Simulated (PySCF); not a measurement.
W(SeMe2)(CO)5, C₇H₆O₅SeW (singlet state).
Cartesian coordinates in Å at the PBE0-D3(BJ)/def2-SVP level; atoms count from 1:
```xyz
20
C7H6O5SeW angstrom
W      0.6314   -0.0457   -1.1194
Se     0.4010    0.0129    1.5521
C     -0.8888   -1.3816    1.9619
C     -0.7738    1.5205    1.9052
H     -1.7737   -1.2721    1.3215
H     -1.1636   -1.3235    3.0236
H     -0.4003   -2.3423    1.7554
H     -1.6659    1.4543    1.2697
H     -1.0471    1.5279    2.9686
H     -0.2107    2.4298    1.6591
C      0.7990   -0.0926   -3.1137
O      0.8843   -0.1207   -4.2604
C      2.6885   -0.1080   -0.9418
O      3.8302   -0.1382   -0.8635
C     -1.4126    0.0206   -1.2541
O     -2.5596    0.0574   -1.2971
C      0.6981    2.0112   -1.1581
O      0.7278    3.1573   -1.1775
C      0.5684   -2.1036   -1.0784
O      0.5299   -3.2493   -1.0535
```

Computed, not measured: PySCF, TDDFT CAM-B3LYP/def2-SVPD, vertical, gas phase, core orbitals frozen in the response, def2 core potentials past Kr. Spin–orbit coupling is left out.

Kohn–Sham orbitals with the atoms that hold most of them (Löwdin shares over 4%, at most four atoms; ? is withheld):

```json
{"orbital": "HOMO-3", "ε (eV)": "-9.43", "atoms": "Se2 59%, W1 10%, C3 8%, C4 8%"}
{"orbital": "HOMO-2", "ε (eV)": "-7.75", "atoms": "W1 48%, C15 7%, C19 7%, C17 7%"}
{"orbital": "HOMO-1", "ε (eV)": "-7.50", "atoms": "?"}
{"orbital": "HOMO", "ε (eV)": "-7.37", "atoms": "W1 48%, C11 9%, C13 8%, O12 8%"}
{"orbital": "LUMO", "ε (eV)": "-0.97", "atoms": "?"}
{"orbital": "LUMO+1", "ε (eV)": "-0.41", "atoms": "C15 20%, C13 19%, O16 15%, O14 14%"}
{"orbital": "LUMO+2", "ε (eV)": "-0.38", "atoms": "C19 22%, C17 22%, O20 16%, O18 16%"}
```

Q: Give the leading atoms of the LUMO.

A: C19 (bonded to O and W) 11%; C17 (bonded to O and W) 11%; C15 (bonded to O and W) 10%; C13 (bonded to O and W) 10%.

Q: Give the leading atoms of the HOMO-1.

A: W1 (bonded to 5 C and Se) 50%; C11 (bonded to O and W) 8%; C17 (bonded to O and W) 8%; C19 (bonded to O and W) 8%. By element: tungsten 50%, carbon 24% or more.

Q: The HOMO–LUMO gap is 6.40 eV. Where does the response calculation put the lowest singlet, and from which orbitals?

A: S1 is at 3.22 eV (f = 0.0094), 3.18 eV below the gap, made of HOMO→LUMO (84%), HOMO-2→LUMO+1 (13%). 

Q: One configuration dominates each of S1, S2, S3, S4 and S7. Which, and how do the shares of the two leading atoms of either orbital change from the occupied to the empty one?

A: 
- S1 (3.22 eV, f 0.0094), HOMO→LUMO (84%): W1 48% → at most 10%, C11 9% → at most 10%, C19 at most 8% → 11%, C17 at most 8% → 11%; the Löwdin share of tungsten is 48% in HOMO and at most 10% in LUMO
- S2 (3.27 eV, f 0.0002), HOMO-2→LUMO (82%): W1 48% → at most 10%, C15 7% → 10%, C19 7% → 11%, C17 7% → 11%; the Löwdin share of tungsten is 48% in HOMO-2 and at most 10% in LUMO
- S3 (3.32 eV, f 0.0085), HOMO-1→LUMO (77%): W1 50% → at most 10%, C11 8% → at most 10%, C19 8% → 11%, C17 8% → 11%; the Löwdin share of tungsten is 50% in HOMO-1 and at most 10% in LUMO
- S4 (3.43 eV, f 0.0000), HOMO→LUMO+1 (72%): W1 48% → at most 15%, C11 9% → at most 15%, C15 at most 8% → 20%, C13 8% → 19%; the Löwdin share of tungsten is 48% in HOMO and at most 15% in LUMO+1
- S7 (3.85 eV, f 0.015), HOMO-1→LUMO+1 (83%): W1 50% → at most 15%, C11 8% → at most 15%, C15 at most 8% → 20%, C13 at most 8% → 19%; the Löwdin share of tungsten is 50% in HOMO-1 and at most 15% in LUMO+1

The TDDFT CAM-B3LYP/def2-SVPD run behind this (20 atoms in its input) needed 3.7 min on 2 threads of Intel Xeon Platinum 8488C, with a peak memory of 3.7 GiB. The host was shared, so the time is rough.
